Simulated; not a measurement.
Cf+, 97 electrons, occupied as [Rn] 5f10 7s1.

All-electron calculation, Dirac Kohn-Sham, PBE, spin-unpolarised, spherical densities, finite nucleus; open shells fill j = l - 1/2 first; Fermi nuclear charge, rms radius 5.84 fm (estimated from 0.836 A^(1/3) + 0.57 fm). Program: a radial shooting solver on a logarithmic mesh with Libxc functionals.

Energy parts (eV):
| part | energy |
|---|---|
| total | -900027.74 |
| kinetic | 1142371.73 |
| electron-nucleus | -2359915.13 |
| Hartree | 332186.60 |
| exchange-correlation | -14670.94 |

Orbitals (lengths in bohr, moments of r in powers of bohr; <r^-3> diverges for s and p1/2):
orbital  occ.  eigenvalue (eV)       <r^4>  <r^-3>      <r>      <r^2>
1s1/2       2        -135112.9   1.392e-07       -  0.01240  0.0002182
2s1/2       2        -25864.50  0.00001824       -  0.05117   0.003177
2p1/2       2        -25031.33  0.00001018       -  0.04100   0.002152
2p3/2       4        -19765.52  0.00002157   44570  0.05208   0.003309
3s1/2       2        -6662.623   0.0006474       -   0.1336    0.02061
3p1/2       2        -6274.015   0.0005408       -   0.1250    0.01836
3p3/2       4        -5040.720   0.0009324   11370   0.1448    0.02440
3d3/2       4        -4425.524   0.0005801    2037   0.1244    0.01816
3d5/2       6        -4184.899   0.0006749    1506   0.1301    0.01974
4s1/2       2        -1762.060     0.01272       -   0.2887    0.09429
4p1/2       2        -1581.807     0.01271       -   0.2858    0.09317
4p3/2       4        -1250.146     0.02064    3108   0.3240     0.1192
4d3/2       4        -964.1032     0.02086   529.7   0.3182     0.1167
4d5/2       6        -904.5680     0.02373   380.3   0.3293     0.1247
4f5/2       6        -527.7373     0.02274   97.58   0.3132     0.1142
4f7/2       8        -511.4223     0.02418   90.52   0.3185     0.1179
5s1/2       2        -405.4047      0.2123       -   0.5903     0.3898
5p1/2       2        -331.8202      0.2470       -   0.6091     0.4168
5p3/2       4        -247.6248      0.4067   784.2   0.6897     0.5342
5d3/2       4        -139.6185      0.6426   113.6   0.7584     0.6534
5d5/2       6        -127.1115      0.7452   80.06   0.7863     0.7026
6s1/2       2         -62.2707       5.300       -    1.307      1.913
6p1/2       2         -40.6733       8.740       -    1.461      2.407
6p3/2       4         -27.7967       17.94   110.5    1.737      3.412
5f5/2       6         -11.2736       7.250   10.22    1.177      1.732
5f7/2       4          -9.6641       9.224   9.082    1.226      1.902
7s1/2       1          -9.3342       316.6       -    3.592      14.50

The highest occupied level is 7s1/2 at -9.334 eV. The electron density at the nucleus is 1.028e+07 e/bohr^3.

Run time: the calculation behind this took 0.26 s on one thread (processor not recorded).
